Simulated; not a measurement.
Neutral moscovium, configuration [Rn] 5f14 6d9.5 7s2 7p3.5 (fractional occupations, a model configuration).

Calculated with a radial shooting solver on a logarithmic mesh with Libxc functionals: scalar-relativistic Kohn-Sham, r2SCAN, spin-polarised, spherical densities, finite nucleus; open shells are filled with parallel spins first (spin-orbit coupling, left out, can overturn this in heavy ions); meta-GGA in the generalised Kohn-Sham scheme; Fermi nuclear charge, rms radius 6.1 fm (estimated from 0.836 A^(1/3) + 0.57 fm).

Energy parts (hartree):
total: -50432.9046
kinetic: 68448.7451
electron-nucleus: -135909.3219
Hartree: 17745.1623
exchange-correlation: -717.4900

Orbitals (lengths in bohr, moments of r in powers of bohr):
| orbital | occ. | eigenvalue (hartree) | <r> |
|---|---|---|---|
| 1s up | 1 | -7609.269 | 0.009298 |
| 1s down | 1 | -7609.268 | 0.009298 |
| 2s up | 1 | -1572.409 | 0.03909 |
| 2s down | 1 | -1572.408 | 0.03909 |
| 2p up | 3 | -1156.959 | 0.04012 |
| 2p down | 3 | -1156.957 | 0.04012 |
| 3s up | 1 | -425.2725 | 0.1025 |
| 3s down | 1 | -425.2718 | 0.1025 |
| 3p up | 3 | -314.6800 | 0.1131 |
| 3p down | 3 | -314.6793 | 0.1131 |
| 3d up | 5 | -251.2028 | 0.1048 |
| 3d down | 5 | -251.2015 | 0.1048 |
| 4s up | 1 | -123.7648 | 0.2185 |
| 4s down | 1 | -123.7630 | 0.2185 |
| 4p up | 3 | -87.98094 | 0.2475 |
| 4p down | 3 | -87.97965 | 0.2475 |
| 4d up | 5 | -63.76532 | 0.2561 |
| 4d down | 5 | -63.76369 | 0.2560 |
| 4f up | 7 | -41.83288 | 0.2425 |
| 4f down | 7 | -41.83115 | 0.2425 |
| 5s up | 1 | -33.23731 | 0.4306 |
| 5s down | 1 | -33.23227 | 0.4306 |
| 5p up | 3 | -21.33420 | 0.5009 |
| 5p down | 3 | -21.33028 | 0.5009 |
| 5d up | 5 | -12.39944 | 0.5623 |
| 5d down | 5 | -12.39565 | 0.5623 |
| 6s up | 1 | -6.65357 | 0.8644 |
| 6s down | 1 | -6.64193 | 0.8641 |
| 5f up | 7 | -4.25945 | 0.6556 |
| 5f down | 7 | -4.25384 | 0.6553 |
| 6p up | 3 | -3.30598 | 1.078 |
| 6p down | 3 | -3.29130 | 1.078 |
| 6d up | 5 | -0.89126 | 1.463 |
| 6d down | 4.5 | -0.86763 | 1.447 |
| 7s up | 1 | -0.76102 | 2.060 |
| 7s down | 1 | -0.70386 | 2.007 |
| 7p up | 3 | -0.20592 | 3.107 |
| 7p down | 0.5 | -0.12548 | 3.280 |

The highest occupied level is 7p down at -3.414 eV. Summed over all electrons, <r^2> = 96.14 bohr^2, which gives a Langevin (diamagnetic) susceptibility term of -76.1 x 10^-6 cm^3/mol.

The calculation behind this took 0.32 s of wall time on one thread of Arm Neoverse V2. The host was shared with other jobs.
